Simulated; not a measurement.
Species: No3+. Configuration: [Xe] 4f14 5d10 5f13 6s1 6p6 6d1 (not the ground configuration). Method: scalar-relativistic Kohn-Sham, PBE, spin-unpolarised, spherical densities, point nucleus; computed with a radial shooting solver on a logarithmic mesh with Libxc functionals.

X-ray form factor f0, the Fourier transform of the density (f0(0) = 99):

sin(theta)/lambda (1/angstrom)  f0 (electrons)
0.05                                    98.097
0.1                                     95.555
0.15                                    91.789
0.2                                     87.300
0.25                                    82.528
0.3                                     77.797
0.4                                     69.144
0.5                                     61.899
0.6                                     55.920
0.8                                     46.707
1                                       39.997
1.25                                    33.750
1.5                                     28.770
2                                       21.008

Time and hardware: the calculation behind this took 0.25 s (wall time) on one thread (processor not recorded).
